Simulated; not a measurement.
`N#[C][In]([Cl])[Cl]` + `CSC[SeH]` → `C[S][In]([Cl])[Cl]` + `N#CC[SeH]`  (redistribution)

Isolated molecules relaxed with PBE0-D4/def2-TZVP; ΔE leaves out vibrations. CCSD(T)/CBS is the MP2 limit (def2-TZVPP, def2-QZVPP) plus CCSD(T) − MP2 in def2-TZVPP, frozen cores. Functionals use def2-TZVPP. def2 core potentials past Kr. For In, Se outer-core shells are correlated without core-valence functions, which leaves a few kJ/mol of doubt a bond. Scalar relativity is left out up to krypton. Each species was taken in one conformer, which may not be the lowest.

```tsv
level	ΔE (eV)
PBE0-D4	-0.92
r2SCAN	-0.93
HF/def2-QZVPP	-0.87
HF/CBS(def2)	-0.87
```

(1) What does CCSD(T)/CBS give? (Best estimate.)

Largest T1 diagnostic among the species: 0.014.

Results:

(1) Computed: -0.82 eV. The listed levels differ from it by -0.10, -0.11, -0.05, -0.05 eV.

In def2-TZVPP, CCSD(T) changes the Hartree–Fock value by +0.10 eV (the triples alone add +0.02 eV) and MP2 changes it by +0.07 eV.

CCSD(T)/CBS has its own doubt, a few kJ/mol and more with outer-core shells, so smaller differences from it don't rank the levels.

Wall-clock times of runs on species here (5 to 10 atoms): PBE0-D4/def2-TZVPP single point (4 runs), 2.9 to 4.4 s each; CCSD(T)/def2-TZVPP single point (4 runs), 77 s to 3.8 min each. They ran on 2 to 4 threads of Arm Neoverse V1 or Arm Neoverse V2 (where recorded). Some hosts were shared with other jobs. The program was a development build.
